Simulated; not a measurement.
Calculated with an electronic-structure code (gas phase, PBE0-D4/def2-TZVP geometries, no zero-point term in ΔE). CBS: MP2 limit from def2 TZ/QZ plus the TZ coupled-cluster correction, frozen cores. This one scheme is used for every species. Functionals use def2-TZVPP. B3LYP here is the variant with VWN-RPA as its local correlation; programs differ in this. For Se outer-core shells are correlated without core-valence functions, which leaves a few kJ/mol of doubt a bond. Scalar relativity is left out up to krypton. One conformer a species, not always the lowest. Close contacts that the SMILES don't draw, and that count in the energies: Se···B 2.35 Å in `CBC[SeH]`.

Consider the formal exchange of groups at a B–C bond: `CBC=S` + `C[SeH]` → `CBC[SeH]` + `C=S`.

`CBC=S`:

```xyz
9

C     0.097   -0.949    0.759
B     0.497    0.262   -0.151
C    -0.527    1.251   -0.718
S    -0.764    0.504   -2.136
H    -0.972   -1.168    0.775
H     0.402   -0.701    1.785
H     0.644   -1.857    0.493
H     1.650    0.490   -0.393
H    -1.028    2.168   -0.415
```

`C[SeH]`:

```xyz
6

C    -0.290    0.377   -0.268
Se    0.335   -0.578    1.312
H     0.540    0.863   -0.775
H    -0.985    1.133    0.094
H    -0.814   -0.299   -0.941
H     1.214   -1.496    0.578
```

`CBC[SeH]`:

Cartesian coordinates in Å:
```
C -0.635 -0.560 -1.332
B 0.363 0.171 -0.361
C -0.120 0.878 0.934
Se 0.440 -0.849 1.755
H -1.597 -0.815 -0.878
H -0.848 0.126 -2.163
H -0.214 -1.462 -1.781
H 1.516 0.317 -0.668
H -1.187 0.966 1.130
H 0.442 1.680 1.402
H 1.838 -0.454 1.961
```

`C=S`:

```xyz
4

C    -0.081    0.012    0.073
S     1.098   -0.162   -0.994
H    -1.031    0.481   -0.183
H     0.014   -0.330    1.104
```

**Question.** Is it downhill or uphill in electronic energy at CCSD(T)/CBS, and by how much? (An estimate is asked.)

**Answer.** Computed: Downhill: ΔE = -2.4 kcal/mol.

**Question.** What do these levels give: BLYP-D4, r2SCANh-D4, PBE, r2SCAN, B3LYP, CAM-B3LYP, RPA@PBE/def2-TZVPP, CCSD/def2-SVP, CCSD(T)/def2-SVP, HF/def2-TZVPP, CCSD/def2-TZVPP, HF/def2-QZVPP? (Best estimate.)

**Answer.** The calculation gave: BLYP-D4 0.5, r2SCANh-D4 0.0, PBE 0.5, r2SCAN 0.5, B3LYP 0.7, CAM-B3LYP 0.0, RPA@PBE/def2-TZVPP -3.5, CCSD/def2-SVP -1.9, CCSD(T)/def2-SVP -1.8, HF/def2-TZVPP 0.4, CCSD/def2-TZVPP -2.7, HF/def2-QZVPP 0.5 kcal/mol.

Largest T1 diagnostic among the species: 0.019.

In def2-TZVPP, CCSD(T) changes the Hartree–Fock value by −3.2 kcal/mol (the triples alone add −0.0 kcal/mol) and MP2 changes it by −3.5 kcal/mol. Leaving LDA and LC-ωPBE aside and taking each functional with its dispersion term where it has one, the values, not all of them listed here, spread over 2.4 kcal/mol, from PBE-QIDH to B97M-V. LDA lies −0.7 kcal/mol from PBE without D4. From BLYP to BHLYP (50 % exact exchange), in def2-TZVPP and without D4, ΔE moves by −1.7 kcal/mol.

Wall times of runs on species here (4 to 11 atoms): BLYP-D4/def2-TZVPP single point (4 runs), 0.55 to 1.9 s each; PBE0-D4/def2-TZVPP single point (4 runs), 0.6 to 2.6 s each; r2SCANh-D4/def2-TZVPP single point (4 runs), 1.3 to 4.6 s each; PBE0-D4/def2-TZVP relaxation (4 runs), 3.9 to 28 s each; MP2/def2-QZVPP single point (3 runs), 9.5 to 21 s each; PBE0-D4/def2-TZVP vibrational analysis (4 runs), 12 s to 2 min each. They ran on 2 to 4 threads of Arm Neoverse V1 or Arm Neoverse V2 (where recorded). Some hosts were shared with other jobs. The program was a development build.
